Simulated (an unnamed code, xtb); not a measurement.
One start relaxed at several levels (xtb for GFN2-xTB, else the unnamed code in def2-TZVP; the unnamed code runs unrestricted): Ga(Et)2 (intended: SMILES C[CH2][Ga][CH2]C), all coordinates scaled by 0.88.

```xyz
15

Ga    -0.5507     0.9465     0.4401
C      0.9035     1.6916    -0.6112
C      1.7969     0.7203    -0.8498
H      1.3171     2.4183    -0.1318
H      0.5617     2.0460    -1.4404
H      1.3965     0.0063    -1.3511
H      2.1277     0.3534    -0.0252
H      2.5481     1.0497    -1.3513
C     -0.6891    -0.9779     0.7218
C     -1.9820    -1.3347     0.7551
H     -0.2536    -1.2164     1.5485
H     -0.2308    -1.4339     0.0064
H     -2.4109    -1.1280    -0.0803
H     -2.4475    -0.8636     1.4527
H     -2.0869    -2.2776     0.9164
```
Charge 0, spin multiplicity 2.

Bonds are judged by distance (1.2 times the sum of covalent radii, 1.32 for bridging hydrogen, 1.5 where pieces are held stiffly; atoms across a flat four-ring of two O, N, S or halogen bridges, and doubly bridged s-block atoms, are not joined).

The multiplicity alone is fixed; the levels may sit in different spatial states.

| level | first stationary point | lowering from it (kcal/mol) | final structure | point group | C–C bonds (Å) | C–Ga bonds (Å) | C–H bonds (Å) | lowest mode (cm⁻¹) | rough cost (core-s, shared machine) |
|---|---|---|---|---|---|---|---|---|---|
| GFN2-xTB | minimum | 0.0 | same bonds | C1 | 1.523 to 1.524 | 2.204 to 2.205 | 1.091 to 1.096 | 23 | - |
| PBE | very flat minimum (lowest mode 12 cm⁻¹; its symmetry is not resolved) | 0.0 | same bonds | C1 | 1.527 to 1.532 | 2.036 to 2.038 | 1.100 to 1.105 | 12 | 700 |
| PBE0 | very flat minimum (lowest mode 15 cm⁻¹; its symmetry is not resolved) | 0.0 | same bonds | C1 | ? | ? | ? | 15 | 1000 |

Estimate the withheld PBE0 entries.


- PBE0, C–C bonds (Å): 1.520 to 1.524
- PBE0, C–Ga bonds (Å): 2.012 to 2.014
- PBE0, C–H bonds (Å): 1.093 to 1.098

GFN2-xTB: This xTB method has no spin polarisation; the multiplicity only sets the occupations.
PBE, PBE0: At the end point <S²> = 0.75.
